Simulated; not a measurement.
# A rate constant, worked out

An elementary step of CH$_{7}$NSSi, singlet (CH₇NSSi ([CH3][SiH]([NH2])[SH]) → CH₄SSi ([CH3][SiH][S]) + NH₃ (still joined by a long Si–N bond); Si–N, S–H broken or loosened, N–H formed or tightened). The start structure is the reactant molecule, and the electronic barrier above it is 1.234 eV by CCSD(T) at an estimated basis limit (MP2 extrapolated from triple and quadruple zeta, plus CCSD(T) − MP2 in triple zeta). Basis: def2-TZVPP and def2-QZVPP; cores frozen in the correlated methods. Extrapolation: Hartree–Fock as exp(−7.88 √X), correlation as X^−2.97. Harmonic wavenumbers at PBE0-D4/def2-TZVP, in cm⁻¹:

Start: 121, 152, 210, 221, 242, 270, 421, 480, 613, 684, 703, 790, 838, 890, 900, 907, 1276, 1447, 1449, 1584, 2226, 2705, 3050, 3131, 3148, 3599, 3692.

Saddle: 1348i, 160, 172, 194, 264, 415, 579, 637, 665, 707, 735, 784, 853, 876, 915, 1190, 1274, 1441, 1448, 1511, 1616, 2199, 3045, 3131, 3137, 3522, 3626.

(1) Work out the transition-state-theory rate constant at 500 K from these numbers alone (harmonic vibrations; rotation, path degeneracy and anharmonicity left out), and the Wigner tunnelling factor. Use 1 cm⁻¹ = 1.2398 × 10⁻⁴ eV and k_B = 8.617 × 10⁻⁵ eV/K.

The T1 diagnostic stays at or below 0.012.

Results:

(1) Zero-point energies, half the sums: start 35749/2 cm⁻¹ = 2.2162 eV; saddle, real modes only, 35096/2 cm⁻¹ = 2.1757 eV.
Barrier with zero-point energy: 1.234 + 2.1757 − 2.2162 = 1.1935 eV.
k_BT = 0.04309 eV, so the barrier is 27.70 k_BT.
Vibrational partition functions from the zero-point level, ln q = −Σ ln(1 − exp(−hν/k_BT)): start 6.743, saddle 5.065.
k = (k_BT/h) exp(ln q‡ − ln q) exp(−E0/k_BT), with log₁₀(k_BT/h in s⁻¹) = 13.02: log₁₀ k = 13.02 + (-1.678 − 27.70)/2.3026 = 0.26, so k ≈ 2 × 10^(0) s⁻¹.
Wigner factor: 1 + (hν‡/k_BT)²/24 = 1 + (3.88)²/24 = 1.63, too large for this simple formula to be trusted. A change of 1 kcal/mol (0.043 eV) in the barrier would change k by a factor of 2.7 at this temperature.

Labels in which every atom is bracketed show which atoms are joined, not bond orders.

For scale, one of the runs: CCSD(T)/def2-TZVPP, 244 basis functions, launched by `dft run in.yaml --threads 4 --pin off --events-out ev --progress --plain --max-ram 9574MiB`. The run took 24 s on 4 CPU threads of an Intel Xeon 6975P-C (shared host), with 5 GiB of host memory at its peak.
